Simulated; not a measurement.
Computed with an electronic-structure code on PBE0-D4/def2-TZVP structures; ΔE is electronic, products minus reactants. CCSD(T)/CBS adds triple-zeta CCSD(T) − MP2 to the extrapolated MP2 energy (def2 sets, frozen cores). This one scheme is used for every species. DFT in def2-TZVPP. B3LYP here is the variant with VWN-RPA as its local correlation; programs differ in this. HSE06 is defined as in plane-wave codes. Each species was taken in one conformer, which may not be the lowest. Close contacts that the SMILES don't draw, and that count in the energies: H···Al 2.01 Å in `[AlH2][S][AlH][SiH3]`.

Consider the formal exchange of groups at the Al–S bond: `[AlH2][S][AlH][SiH3]` + `CF` → `F[CH2][AlH][SiH3]` + `[AlH2][SH]`.

```
             level  ΔE (kJ/mol)  difference from CCSD(T)/CBS
            PBE-D4        156.7                         -0.8
          HSE06-D4        162.3                          4.8
          PBE-QIDH        164.7                          7.2
              BLYP        125.2                        -32.3
              PBE0        155.9                         -1.6
             B3LYP        134.0                        -23.5
           r2SCANh        161.1                          3.6
         CAM-B3LYP        135.1                        -22.4
           LC-ωPBE        152.6                         -4.9
    MP2/def2-TZVPP        163.3                          5.8
SCS-MP2/def2-TZVPP        154.5                         -3.0
   CCSD/def2-TZVPP        149.6                         -7.9
    MP2/def2-QZVPP        164.8                          7.3
SCS-MP2/def2-QZVPP        155.9                         -1.6
      HF/CBS(def2)        135.2                        -22.3
     MP2/CBS(def2)        166.1                          8.6
       CCSD(T)/CBS        157.5                            0
```

Largest T1 diagnostic among the species: 0.013.

At CCSD(T), def2-SVP lies −6.1 kJ/mol from the extrapolated value and def2-TZVPP −2.8 kJ/mol. Leaving LDA and LC-ωPBE aside and taking each functional with its dispersion term where it has one, the values, not all of them listed here, spread over 24.9 kJ/mol, from BLYP-D4 to PBE-QIDH. LDA lies +13.4 kJ/mol from PBE without D4.

CCSD(T)/CBS has its own doubt, a few kJ/mol and more with outer-core shells, so smaller differences from it don't rank the levels.

Wall times of runs on species here (5 to 10 atoms): HSE06-D4/def2-TZVPP single point (2 runs), 0.65 to 1.9 s each; CCSD(T)/def2-SVP single point (4 runs), 0.25 to 4.2 s each; PBE0-D4/def2-TZVPP single point (4 runs), 0.55 to 8.5 s each; PBE0-D4/def2-TZVP relaxation (4 runs), 4.2 s to 2.3 min each; MP2/def2-QZVPP single point (2 runs), 27 to 48 s each; PBE0-D4/def2-TZVP vibrational analysis (4 runs), 7.5 s to 4.4 min each. They ran on 2 threads of Arm Neoverse V1 (where recorded). Some hosts were shared with other jobs. The program was a development build.
